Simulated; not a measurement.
Cm65+, 31 electrons, occupied as [Ar] 3d10 4s2 4p1. All-electron calculation, Dirac Kohn-Sham, LB94 model potential, spin-unpolarised, spherical densities, finite nucleus; open shells fill j = l - 1/2 first; Fermi nuclear charge, rms radius 5.8153 fm. Program: a radial shooting solver on a logarithmic mesh with Libxc functionals.

Unscreened Slater integrals over Kohn-Sham orbitals (eV). Large and small components are both included. Empty in this configuration: 4p3/2.

| integral | value |
|---|---|
| F0(4p1/2,4p1/2) | 93.326 |
| F0(4p1/2,4s1/2) | 92.120 |
| G1(4p1/2,4s1/2) | 60.172 |
| F0(4p1/2,3d5/2) | 115.73 |
| G3(4p1/2,3d5/2) | 12.106 |
| F0(4p1/2,3d3/2) | 116.82 |
| G1(4p1/2,3d3/2) | 11.865 |
| F0(4p1/2,4p3/2) | 88.703 |
| G2(4p1/2,4p3/2) | 42.294 |
| F0(4s1/2,4s1/2) | 91.075 |
| F0(4s1/2,3d5/2) | 113.10 |
| G2(4s1/2,3d5/2) | 11.432 |
| F0(4s1/2,3d3/2) | 114.06 |
| G2(4s1/2,3d3/2) | 11.167 |
| F0(4s1/2,4p3/2) | 87.771 |
| G1(4s1/2,4p3/2) | 56.937 |
| F0(3d5/2,3d5/2) | 190.38 |
| F2(3d5/2,3d5/2) | 98.052 |
| F4(3d5/2,3d5/2) | 63.337 |
| F0(3d5/2,3d3/2) | 194.25 |
| F2(3d5/2,3d3/2) | 99.174 |
| G2(3d5/2,3d3/2) | 95.854 |
| G4(3d5/2,3d3/2) | 61.865 |
| F0(3d5/2,4p3/2) | 107.43 |
| F2(3d5/2,4p3/2) | 32.011 |
| G1(3d5/2,4p3/2) | 10.178 |
| G3(3d5/2,4p3/2) | 10.440 |
| F0(3d3/2,3d3/2) | 198.48 |
| F2(3d3/2,3d3/2) | 100.71 |
| F0(3d3/2,4p3/2) | 108.35 |
| F2(3d3/2,4p3/2) | 31.213 |
| G1(3d3/2,4p3/2) | 10.147 |
| G3(3d3/2,4p3/2) | 10.162 |
| F0(4p3/2,4p3/2) | 84.969 |
| F2(4p3/2,4p3/2) | 43.491 |

The run behind this took 0.11 s of wall time on one thread (processor not recorded).
